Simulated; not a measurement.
The same path of CH4NOSb (8 atoms, charge 0, multiplicity 1) was run twice with different band settings. Lost on the way: Sb3–H7. Made: N2–H7.

All numbers below come from RKS B3LYP-D4/def2-SVPD.

Relaxed end points:

```xyz
8
Properties=species:S:1:pos:R:3
C -0.774 1.224 0.383
N 0.489 1.182 0.446
Sb 1.510 -0.627 0.174
O -0.049 -1.754 -0.477
H -1.288 2.187 0.545
H -1.423 0.355 0.162
H 1.913 -0.180 -1.442
H -0.287 -2.445 0.154
```

```xyz
8
Properties=species:S:1:pos:R:3
C -0.556 1.052 0.112
N 0.653 0.713 -0.222
Sb 1.609 -1.209 -0.214
O -0.130 -2.026 0.485
H -0.874 2.095 0.078
H -1.241 0.270 0.443
H 1.258 1.483 -0.504
H -0.626 -2.435 -0.234
```

Common settings: movable images 9; climbing image yes; spring 5.0 eV/Å²; optimiser quadratic models (default); start path through a guess of the saddle point; end points relaxed.

| run | force threshold | iteration limit |
| --- | --- | --- |
| 1 | 0.03 eV/Å | 53 |
| 2 | 0.2 eV/Å | 60 |

(1) What does each run give, and how far can it be trusted?

Answers

(1) Run 1: converged after 23 iterations, highest image 1.775 eV above the first end. The profile has 2 maxima (images 2, 6) with wells between them (image 3): this band takes more than one step, which may be the mechanism or a detour left from its start path. A vibrational analysis at the climbing image gives one clearly imaginary mode, 1473i cm⁻¹: a first-order saddle point.
Run 2: converged after 13 iterations, highest image 1.787 eV above the first end. The threshold of 0.2 eV/Å is loose, so the images may lie well off the minimum-energy path. The profile has 2 maxima (images 2, 6) with wells between them (image 3): this band takes more than one step, which may be the mechanism or a detour left from its start path. The order of the point at the top wasn't checked.
The orbitals stay closed-shell, which can raise the energy where a bond breaks towards radicals; this wasn't checked here.

Wall-clock times: B3LYP-D4/def2-SVPD relaxation (2 runs, 8 atoms), 37 to 46 s each; B3LYP-D4/def2-SVPD vibrational analysis, 85 s; B3LYP-D4/def2-SVPD path search (2 runs, 8 atoms), 5.5 to 8.2 min each. They ran on 2 threads of Intel Xeon Gold 6455B (Sapphire Rapids). Launch command: `dft run input.yaml --threads 2 --pin off --max-ram 3072MiB --backend cpu --events-out ev --progress --plain --runs-dir out`. Each time covers all that its run computed. The hosts were shared, so the times are rough. The program was a development build.
